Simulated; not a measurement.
All-electron atom: Po III in [Xe] 4f14 5d9 6s2 6p3 (not the ground configuration). Method: Dirac Kohn-Sham, PBE, spin-unpolarised, spherical densities, finite nucleus; open shells are shared between the two j in proportion to 2j + 1; Fermi nuclear charge, rms radius 5.5628 fm; computed with a radial shooting solver on a logarithmic mesh with Libxc functionals.

X-ray form factor f0, the Fourier transform of the density (f0(0) = 82):

sin(theta)/lambda (1/angstrom),f0 (electrons)
0.05,81.010
0.1,78.338
0.15,74.661
0.2,70.641
0.25,66.684
0.3,62.951
0.4,56.235
0.5,50.413
0.6,45.403
0.8,37.426
1,31.308
1.25,25.309
1.5,20.860
2,15.729

Run time: the calculation behind this took 0.23 s of wall time on one thread (processor not recorded).
